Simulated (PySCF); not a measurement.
Species: C2H9AsGaNO.
Bonds: C1–C2, C2–O3 (double), C2–N4, N4–Ga5, Ga5–As6. Hydrogens: H7, H8, H9 on C1; H10 on N4; H11, H12 on Ga5; H13, H14, H15 on As6.

Theory: core-valence-separated Tamm–Dancoff BHandHLYP/aug-pcX-1 (pcseg-1 on H, def2-SVPD on As, def2-SVPD on Ga) in PySCF, non-relativistic, gas phase, PBE0-D3(BJ)/def2-SVP geometry.

Computed oxygen K-edge spectrum, Gaussian lines of 0.4 eV full width, highest printed point 100; it ends one width below the last computed root. Absolute energies from this functional tend to lie a few eV below measured edges; no shift was applied.

photon energy (eV), absorption and a bar:
```
    529.5          1 
    529.6          7 ##
    529.7         22 #######
    529.8         52 ################
    529.9         86 ##########################
    530.0        100 ##############################
    530.1         83 #########################
    530.2         48 ##############
    530.3         20 ######
    530.4          6 ##
    530.5          1 
    530.6          0 
    530.7          0 
    530.8          0 
    530.9          0 
    531.0          0 
    531.1          0 
    531.2          0 
    531.3          0 
    531.4          0 
    531.5          0 
    531.6          0 
    531.7          0 
    531.8          0 
    531.9          0 
    532.0          0 
    532.1          0 
    532.2          2 
    532.3          4 #
    532.4          7 ##
    532.5          9 ###
    532.6         10 ###
    532.7          9 ###
    532.8          7 ##
    532.9          4 #
    533.0          2 #
    533.1          3 #
    533.2          6 ##
    533.3         12 ####
    533.4         18 ######
    533.5         21 ######
```

Problem. Assign the maxima to core holes.

Solution. 2 maxima:
- 530.0 eV: O3 (amide oxygen), 530.00 eV, f = 0.037, 1s→π*, 100 % of the height at the exact maximum
- 532.6 eV: O3 (amide oxygen), 532.49 eV, f = 0.002, 52 % of the height at the exact maximum; O3 (amide oxygen), 532.73 eV, f = 0.002, 48 % of the height at the exact maximum

Further lines of some strength in the range: O3, 533.46 eV, f = 0.007.

Roots within 0.03 eV on the same or equivalent atoms count as one line; shares under 12 % aren't listed.

Vibrational structure and lifetime widths aren't in the curve. The ionisation threshold wasn't computed; near and above it a finite basis only mimics Rydberg series and continuum. Relativistic effects, spin–orbit coupling among them, are left out although an element past zinc is present.

The values belong to the conformer `[CH3:1][C:2](=[O:3])[NH:4][GaH2-:5][AsH3+:6]`: C1–C2–N4–Ga5 180°, C2–N4–Ga5–As6 10°.

The PySCF run behind this (15 atoms in its input) took 41 s on one thread of Intel Xeon at 2.8 GHz, with a peak memory of 1.2 GiB. The host was shared with other jobs.
